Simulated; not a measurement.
Results of a calculation; reference values are marked as such.
The tungsten ion W25+, configuration [Kr] 4d10 4f3. Code: a radial shooting solver on a logarithmic mesh with Libxc functionals. Model: non-relativistic Kohn-Sham, PBE, spin-polarised, spherical densities, point nucleus; open shells are filled with parallel spins first (spin-orbit coupling, left out, can overturn this in heavy ions); relativity is left out, which matters for an element this heavy.

Unscreened Slater integrals over Kohn-Sham orbitals (hartree). They are taken over the spin-up orbitals. Empty in this configuration: 5s.

integral,value
"F0(4f,4f)",2.0271
"F2(4f,4f)",1.0658
"F4(4f,4f)",0.69338
"F6(4f,4f)",0.50661
"F0(4f,4d)",1.9672
"F2(4f,4d)",0.98828
"F4(4f,4d)",0.64353
"G1(4f,4d)",1.0633
"G3(4f,4d)",0.71745
"G5(4f,4d)",0.52239
"F0(4f,4p)",1.9615
"F2(4f,4p)",0.99446
"G2(4f,4p)",0.80889
"G4(4f,4p)",0.58713
"F0(4f,4s)",1.9648
"G3(4f,4s)",0.67616
"F0(4f,5s)",1.2699
"G3(4f,5s)",0.12595
"F0(4d,4d)",1.9397
"F2(4d,4d)",0.99547
"F4(4d,4d)",0.67516
"F0(4d,4p)",1.9331
"F2(4d,4p)",0.99909
"G1(4d,4p)",1.2399
"G3(4d,4p)",0.79336
"F0(4d,4s)",1.9349
"G2(4d,4s)",0.95686
"F0(4d,5s)",1.2623
"G2(4d,5s)",0.13000
"F0(4p,4p)",1.9312
"F2(4p,4p)",1.0158
"F0(4p,4s)",1.9330
"G1(4p,4s)",1.3144
"F0(4p,5s)",1.2613
"G1(4p,5s)",0.12168
"F0(4s,4s)",1.9356
"F0(4s,5s)",1.2616
"G0(4s,5s)",0.088906
"F0(5s,5s)",1.0478

Derived for the open shells (J is the average intra-shell exchange parameter used in DFT+U). 4f: F4/F2 = 0.651, F6/F2 = 0.475, J = (286 F2 + 195 F4 + 250 F6)/6435 = 0.08806 hartree.

Run time: the calculation behind this took 0.15 s of wall time on one thread (processor not recorded).
